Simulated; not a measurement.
A set of 12 reactions (ligand exchange), with CCSD(T)/CBS values in kJ/mol:

| reaction | ΔE |
| --- | --- |
| `CBOC` + `FCS` → `CBSCF` + CH₃OH | 53.7 |
| `BOC(F)Cl` + `O[SiH2]F` → `BO[SiH2]F` + `OC(F)Cl` | -7.4 |
| `[F][Al]([F])[SiH3]` + HI → `[F][Al]([F])[I]` + SiH₄ | -134.1 |
| `[F][Al]([Cl])[Cl]` + HI → `[Cl][Al]([Cl])[I]` + H–F | 25.0 |
| `C[S][Mg][Cl]` + `O[SiH3]` → `[SiH3][O][Mg][Cl]` + CH₃SH | -44.1 |
| `[BH2][SnH]([CH3])[SiH3]` + `OCCO` → `BOCCO` + `[CH3][SnH2][SiH3]` | -148.5 |
| `BB1OC1F` + `[OH][AlH][OH]` → `B[O][AlH][OH]` + `FC1BO1` | -143.5 |
| `CN[SiH2]OC` + CH₃SH → `CO[SiH2]SC` + CH₃NH₂ | -3.4 |
| `CC(C)(C)[NH][In]([F])[F]` + H₂S → `[F][In]([F])[SH]` + `CC(C)(C)N` | -66.2 |
| `[O]=[V]([OH])([F])[Cl]` + CH₃OH → `C[O][V](=[O])([OH])[F]` + HCl | -3.0 |
| `[SiH3]C([SiH3])=[Se]` + `[OH][Ge][O][SiH3]` → `[SiH3][O][Ge][O][SiH3]` + `[SiH3]C=[Se]` | -91.6 |
| `O[SiH]([SiH3])[O][AlH2]` + `O[SiH3]` → `O[SiH]([SiH3])O[SiH3]` + `[OH][AlH2]` | 4.9 |

Program: an electronic-structure code. Geometries: PBE0-D4/def2-TZVP. ΔE: electronic, gas phase. CCSD(T)/CBS is the MP2 limit (def2-TZVPP, def2-QZVPP) plus CCSD(T) − MP2 in def2-TZVPP, frozen cores. This one scheme is used for every species. DFT in def2-TZVPP. Elements past krypton have def2 core potentials. For Ge, I, In, Mg, Se, Sn, V outer-core shells are correlated without core-valence functions, which leaves a few kJ/mol of doubt a bond. Scalar relativity is left out up to krypton. Each species was taken in one conformer, which may not be the lowest.

Give the mean, mean absolute and largest difference (level minus CCSD(T)/CBS, kJ/mol) for: PBE-D4, r2SCAN-D4, PBE0-D4, ωB97M-V, PBE, HF/def2-TZVPP, MP2/def2-TZVPP, SCS-MP2/def2-TZVPP, CCSD/def2-TZVPP, HF/def2-QZVPP, MP2/def2-QZVPP, SCS-MP2/def2-QZVPP, MP2/CBS(def2), CCSD/CBS(def2). (Estimate.)

The program gave:
```json
{"level": "PBE-D4", "mean": "3.8", "mean absolute": "7.9", "largest": "20.8"}
{"level": "r2SCAN-D4", "mean": "0.6", "mean absolute": "4.3", "largest": "-10.4"}
{"level": "PBE0-D4", "mean": "1.6", "mean absolute": "6.6", "largest": "-13.5"}
{"level": "ωB97M-V", "mean": "0.3", "mean absolute": "3.9", "largest": "-9.6"}
{"level": "PBE", "mean": "4.1", "mean absolute": "8.3", "largest": "21.8"}
{"level": "HF/def2-TZVPP", "mean": "-4.6", "mean absolute": "13.2", "largest": "-29.8"}
{"level": "MP2/def2-TZVPP", "mean": "0.0", "mean absolute": "3.6", "largest": "16.2"}
{"level": "SCS-MP2/def2-TZVPP", "mean": "0.0", "mean absolute": "4.8", "largest": "13.2"}
{"level": "CCSD/def2-TZVPP", "mean": "0.9", "mean absolute": "3.6", "largest": "10.1"}
{"level": "HF/def2-QZVPP", "mean": "-4.8", "mean absolute": "14.3", "largest": "-29.4"}
{"level": "MP2/def2-QZVPP", "mean": "-0.7", "mean absolute": "4.1", "largest": "16.6"}
{"level": "SCS-MP2/def2-QZVPP", "mean": "-0.7", "mean absolute": "4.5", "largest": "13.7"}
{"level": "MP2/CBS(def2)", "mean": "-1.1", "mean absolute": "4.7", "largest": "16.6"}
{"level": "CCSD/CBS(def2)", "mean": "-0.3", "mean absolute": "1.9", "largest": "-4.2"}
```

The largest T1 diagnostic in the set is 0.032, for `[O]=[V]([OH])([F])[Cl]` (customary mark 0.02).

CCSD(T)/CBS is a level of theory with its own doubt, and the functionals carry their triple-zeta basis error, so these figures describe this set and don't rank the functionals.

Wall-clock times of runs on species here (2 to 18 atoms): PBE-D4/def2-TZVPP single point (44 runs), 0.2 to 10 s each on 2 to 4 threads, plus one NVIDIA H100 GPU for 5 of the runs; r2SCAN-D4/def2-TZVPP single point (44 runs), 0.45 to 15 s each on 2 to 4 threads, plus one NVIDIA H100 GPU for 5 of the runs; wB97M-V/def2-TZVPP single point (44 runs), 0.55 to 26 s each on 2 to 4 threads, plus one NVIDIA H100 GPU for 5 of the runs; CCSD(T)/def2-QZVPP single point (11 runs), 0.75 to 87 s each on 2 to 4 threads, plus one NVIDIA H100 GPU for one of the runs; CCSD(T)/def2-TZVPP single point (44 runs), 0.25 s to 10 min each on 2 to 4 threads, plus one NVIDIA H100 GPU for 9 of the runs; PBE0-D4/def2-TZVP vibrational analysis (38 runs), 1.2 s to 5.1 min each on 2 to 4 threads, plus one NVIDIA H100 GPU for 5 of the runs. They ran on various AMD EPYC, Arm Neoverse and Intel Xeon processors (where recorded). Some hosts and some GPUs were shared, so the times are rough. The program was a development build.
